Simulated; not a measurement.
Cost and result up the ladder for CrCl porphine (C20H12ClCrN4) (38 atoms). Charge 0, multiplicity 4. Geometry: PBE-D4/def2-SVP.

```xyz
38

C    -3.554   -1.856    1.550
C    -2.758   -1.942    2.664
C    -1.480   -1.367    2.309
C    -0.391   -1.261    3.177
C     0.854   -0.720    2.853
C     1.971   -0.630    3.768
C     2.999   -0.036    3.079
C     2.506    0.234    1.747
C     3.254    0.842    0.736
C     2.803    1.104   -0.559
C     3.601    1.725   -1.593
C     2.804    1.811   -2.708
C     1.524    1.242   -2.350
C     0.431    1.149   -3.214
C    -0.810    0.596   -2.895
C    -1.924    0.500   -3.811
C    -2.953   -0.093   -3.122
C    -2.463   -0.358   -1.788
C    -3.214   -0.953   -0.773
C    -2.760   -1.228    0.518
N    -1.493   -0.946    0.993
N    -1.150    0.058   -1.668
N     1.543    0.805   -1.040
N     1.200   -0.199    1.621
H    -4.592   -2.187    1.424
H    -3.003   -2.360    3.648
H    -0.526   -1.639    4.200
H     1.957   -0.983    4.806
H     4.009    0.202    3.431
H     4.284    1.137    0.980
H     4.641    2.049   -1.469
H     3.052    2.221   -3.694
H     0.560    1.542   -4.233
H    -1.908    0.847   -4.851
H    -3.961   -0.337   -3.477
H    -4.250   -1.232   -1.012
Cr   -0.052    0.145    0.048
Cl   -0.752    2.120    0.703
```

The program on 2 threads of AMD EPYC 7R13 on a shared host and a share (18 GiB) of an NVIDIA H100 80GB HBM3. Times are rough, and most runs start from the orbitals of an earlier one. PBE0-D4/def2-TZVP serves as the yardstick here, not as an exact answer. Differences are given only for rows in sets of like size (and for xTB, whose basis is part of the method), since another set adds its own error. Binding counts from free atoms at the same level (C triplet, N quartet, H doublet, Cr septet, Cl doublet; other spins of the atoms weren't run), without zero-point energy or a counterpoise term.

The 6-31G sets use Cartesian d functions. B3LYP takes the VWN-RPA correlation. Single mean-field runs in def2-SVP, def2-TZVP are fitted with def2-universal-jkfit.

Run but left out: HF/6-31G, HF/def2-TZVP, MP2/def2-SVP (⟨S²⟩ 5.71 to 5.81, where a pure state has 3.75).

| level | functions | binding energy per atom (eV) | difference from PBE0-D4/def2-TZVP (eV) |
| --- | --- | --- | --- |
| B3LYP-D4/6-31G | 282 | 5.28 | – |
| r2SCAN-D4/def2-TZVP (with forces) | 898 | 5.40 | -0.06 |
| PBE-D4/def2-TZVP | 898 | 5.63 | 0.17 |
| PBE0-D4/def2-TZVP (with forces) | 898 | 5.45 | 0.00 |
| LDA (SPW92)/def2-TZVP | 898 | 6.31 | 0.86 |
| revPBE-D4/def2-TZVP | 898 | 5.47 | 0.02 |
| PBE0-D4/def2-SVP | 445 | 5.55 | – |
| PBE-D4/def2-SVP | 445 | 5.73 | – |

Task: Estimate how long each takes.

Result: PBE-D4/def2-SVP 7.5 s; PBE0-D4/def2-SVP 9.6 s; LDA (SPW92)/def2-TZVP 11 s; B3LYP-D4/6-31G 12 s; revPBE-D4/def2-TZVP 15 s; PBE-D4/def2-TZVP 16 s; PBE0-D4/def2-TZVP (with forces) 16 s; r2SCAN-D4/def2-TZVP (with forces) 21 s. On shared hardware such times vary by a factor of up to 3.
